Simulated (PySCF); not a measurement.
Predicted microwave data (PBE0-D3(BJ)/def2-SVP geometry optimisation, gas phase (PySCF)) for one isomer of C3H7PSi:

* Rotational constants: A = 3624, B = 2110, C = 1475 MHz
* Dipole components: |μa| = 0.44 D, |μb| = 0.66 D, |μc| = 0.33 D
* Inertial defect: -36.49 u·Å²
* κ: -0.41

**Question.** Which candidate fits, each taken in the one conformer that was computed?
A. `[CH3:1][C:2]#[C:3][SiH2:4][PH2:5]` with C3–Si4–P5–H 47° and -47°
B. `[CH:1]#[C:2][Si@H:3]([CH3:4])[PH2:5]` with C2–Si3–P5–H -164° and -70°

**Answer.** B. It is C#C[Si@H](C)P, an asymmetric top, point group C1. The candidates at the same level (rigid rotor, commonest isotopes):

```csv
SMILES,A (MHz),B (MHz),C (MHz),μa (D),μb (D),μc (D),Δ (u·Å²),point group,rotor
C#C[Si@H](C)P,3624,2110,1475,0.44,0.66,0.33,-36.49,C1,asymmetric top
CC#C[SiH2]P,7474,1138,1014,2.40,0.83,0.00,-13.51,near Cs,near-prolate asymmetric top
```

`CC#C[SiH2]P` has A 106 % too high. No structure here is proved a minimum.

Of two timed runs behind this (PBE0-D3(BJ)/def2-SVP geometry optimisation; inputs of 12 atoms), the shorter took 20 s of wall time and the longer 39 s, on one thread of Arm Neoverse V1 or Arm Neoverse V2. The hosts were shared with other jobs.
